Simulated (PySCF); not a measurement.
# CH7NSi2

The system: CH7NSi2, a silylene (divalent Si1, bonded to 1 C + 1 N); neutral, singlet. The structure, one conformer, was relaxed in the gas phase by PBE0-D3(BJ)/def2-SVP. No frequency run checks that it is a minimum.

SMILES: N[Si]C[SiH3]

| atom | x (Å) | y (Å) | z (Å) |
| --- | --- | --- | --- |
| Si1 | 1.230 | -1.358 | 0.050 |
| C2 | 0.832 | 0.442 | 0.588 |
| Si3 | -1.001 | 0.759 | 0.867 |
| N4 | 0.478 | -1.321 | -1.497 |
| H5 | 1.369 | 0.663 | 1.525 |
| H6 | 1.189 | 1.158 | -0.175 |
| H7 | -1.256 | 2.091 | 1.502 |
| H8 | -1.736 | 0.724 | -0.437 |
| H9 | -1.592 | -0.295 | 1.751 |
| H10 | 0.468 | -2.138 | -2.098 |
| H11 | -0.024 | -0.541 | -1.916 |

Shieldings: GIAO PBE0/pcSseg-2. Shifts are against computed references at the same level: C TMS (σ 184.1 ppm), H TMS (σ 31.24 ppm), Si TMS (σ 341.3 ppm). Core levels by delta-SCF with SCAN, pcX-2 on the ionised atom and pcseg-1 elsewhere, spin-free X2C (2p3/2 is the spin-free 2p value less a third of a first-order spin-orbit splitting); from the vacuum level, for chosen atoms.

**Question.** Give the NMR and core-level values of the distinct atoms.

**Answer.** 
```json
{"atoms": "Si1", "bonded to": "1 C + 1 N", "σ (ppm)": "44.4", "δ (ppm)": "296.9", "core level (eV)": "2p3/2 106.59"}
{"atoms": "C2", "bonded to": "2 Si + 2 H", "σ (ppm)": "167.6", "δ (ppm)": "16.5", "core level (eV)": "1s 289.57"}
{"atoms": "Si3", "bonded to": "1 C + 3 H", "σ (ppm)": "424.9", "δ (ppm)": "-83.6", "core level (eV)": "2p3/2 106.55"}
{"atoms": "N4", "bonded to": "1 Si + 2 H", "σ (ppm)": "110.8", "δ (ppm)": "-", "core level (eV)": "1s 404.82"}
{"atoms": "H5", "bonded to": "1 C", "σ (ppm)": "30.27", "δ (ppm)": "0.97", "core level (eV)": "-"}
{"atoms": "H6", "bonded to": "1 C", "σ (ppm)": "30.76", "δ (ppm)": "0.49", "core level (eV)": "-"}
{"atoms": "H7 H8 H9", "bonded to": "1 Si", "σ (ppm)": "27.41", "δ (ppm)": "3.83", "core level (eV)": "-"}
{"atoms": "H10", "bonded to": "1 N", "σ (ppm)": "26.21", "δ (ppm)": "5.04", "core level (eV)": "-"}
{"atoms": "H11", "bonded to": "1 N", "σ (ppm)": "25.96", "δ (ppm)": "5.29", "core level (eV)": "-"}
```

Values are those of this one static structure, with the three H of a rotating XH3 group averaged; atoms that internal rotation interchanges would show their mean in an NMR spectrum.

**Question.** By CAM-B3LYP/def2-SVPD (TDDFT singlets, Tamm-Dancoff triplets, ionisation by delta-SCF), where does absorption start, and what does vertical ionisation take?

**Answer.** The lowest singlet lies at 3.78 eV (f 0.030), the strongest of the first 6 at 6.92 eV (f 0.313), the lowest triplet at 2.36 eV; vertical ionisation takes 8.33 eV.

Cost: 3 timed runs behind this (inputs of 11 atoms) took 12 to 23 s of wall time each, on one thread of AMD EPYC 9R45. For example: TDDFT CAM-B3LYP/def2-SVPD, 17 s; PBE0/pcSseg-2 NMR shielding, 23 s. Each time covers all that its run computed. The hosts were shared with other jobs.
